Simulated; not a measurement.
Correlation energies from several functionals, in hartree. Species: Sr+ [Kr] 5s1; Re+ [Xe] 4f14 5d5 6s1; Yb [Xe] 4f14 6s2. Method: non-relativistic Kohn-Sham, exchange-only B88, spin-polarised, spherical densities, point nucleus; computed with a radial shooting solver on a logarithmic mesh with Libxc functionals. Every spin shell is full or empty, so the densities are truly spherical. Functionals are evaluated on that one density, not self-consistently.

functional      Sr+      Re+       Yb
PW92        -3.4016  -7.6067  -7.1073
VWN5        -3.4170  -7.6390  -7.1369
PZ          -3.3996  -7.6061  -7.1109
Chachiyo    -3.3540  -7.5186  -7.0254
PBE         -1.8238  -4.4425  -4.1245
LYP         -1.8079  -3.9407  -3.7345
PW91        -1.9802  -4.7727  -4.4324
AM05        -3.1464  -7.1634  -6.6740
SCAN        -1.8256  -4.4929  -4.1954
Tao-Mo      -1.7449  -4.3375  -4.0257

Run times: 3 timed runs behind this needed 0.3 to 0.48 s of wall time each, on one thread (processor not recorded).
